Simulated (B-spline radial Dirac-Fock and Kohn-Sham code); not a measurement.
**Magnetic form factor of the 4d shell of Bh⁶⁶⁺**

System: the Bh⁶⁶⁺ ion in the configuration [Kr] 4d5 (predicted ground configuration).

Model: relativistic Hartree-Fock (Dirac-Fock) wave functions, averaged over the configuration. Program: an atomic code on a B-spline grid. ⟨j_K⟩ is the integral of the 4d radial density with the spherical Bessel function j_K(4πsr), s = sin θ/λ.

| s (Å⁻¹) | ⟨j0⟩ | ⟨j2⟩ | ⟨j4⟩ |
| --- | --- | --- | --- |
| 0 | 1.0000 | 0.0000 | 0.0000 |
| 0.05 | 0.9987 | 0.0005 | 0.0000 |
| 0.1 | 0.9947 | 0.0021 | 0.0000 |
| 0.15 | 0.9882 | 0.0047 | 0.0000 |
| 0.2 | 0.9790 | 0.0084 | 0.0000 |
| 0.25 | 0.9674 | 0.0130 | 0.0001 |
| 0.3 | 0.9533 | 0.0185 | 0.0001 |
| 0.35 | 0.9370 | 0.0249 | 0.0002 |
| 0.4 | 0.9184 | 0.0321 | 0.0004 |
| 0.45 | 0.8977 | 0.0401 | 0.0006 |
| 0.5 | 0.8751 | 0.0487 | 0.0009 |
| 0.6 | 0.8246 | 0.0677 | 0.0018 |
| 0.7 | 0.7681 | 0.0882 | 0.0033 |
| 0.8 | 0.7072 | 0.1097 | 0.0054 |
| 0.9 | 0.6431 | 0.1312 | 0.0082 |
| 1 | 0.5775 | 0.1521 | 0.0119 |
| 1.1 | 0.5115 | 0.1718 | 0.0164 |
| 1.2 | 0.4467 | 0.1895 | 0.0219 |
| 1.4 | 0.3246 | 0.2172 | 0.0353 |
| 1.6 | 0.2187 | 0.2326 | 0.0515 |

Radial moments of the shell: ⟨r²⟩ = 0.07181, ⟨r⁴⟩ = 0.007523, ⟨r⁶⟩ = 0.001026 in powers of bohr.

Values without a named source are computed, but for edge energies of neutral atoms, which are taken from tables.
